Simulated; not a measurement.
`C[Se][SiH3]` + `F[CH2][GeH2][Br]` → `FC[Se][SiH3]` + `[CH3][GeH2][Br]`  (redistribution)

Calculated with an electronic-structure code (gas phase, PBE0-D4/def2-TZVP geometries, no zero-point term in ΔE). CCSD(T)/CBS is the MP2 limit (def2-TZVPP, def2-QZVPP) plus CCSD(T) − MP2 in def2-TZVPP, frozen cores. For Br, Ge, Se outer-core shells are correlated without core-valence functions, which leaves a few kJ/mol of doubt a bond. Scalar relativity is left out up to krypton. Each species was taken in one conformer, which may not be the lowest.

| species | CCSD(T)/CBS(def2) energy (Eh) |
| --- | --- |
| `C[Se][SiH3]` | -2731.45956 |
| `F[CH2][GeH2][Br]` | -4789.70402 |
| `FC[Se][SiH3]` | -2830.63599 |
| `[CH3][GeH2][Br]` | -4690.53762 |

Problem. Work out ΔE.

Solution. ΔE = (-2830.63599) + (-4690.53762) − (-2731.45956) − (-4789.70402) = -0.01003 Eh = -26.3 kJ/mol.

Largest T1 diagnostic among the species: 0.011.

In def2-TZVPP, CCSD(T) changes the Hartree–Fock value by −3.7 kJ/mol (the triples alone add −0.9 kJ/mol) and MP2 changes it by −5.7 kJ/mol.

Wall-clock times of runs on species here (8 to 9 atoms): PBE0-D4/def2-TZVPP single point (4 runs), 2.3 to 7 s each; PBE0-D4/def2-TZVP vibrational analysis (3 runs), 85 s to 4 min each. They ran on 2 to 4 threads of AMD EPYC 7B13 or Arm Neoverse V2 (where recorded). Some hosts were shared, and the program was a development build.
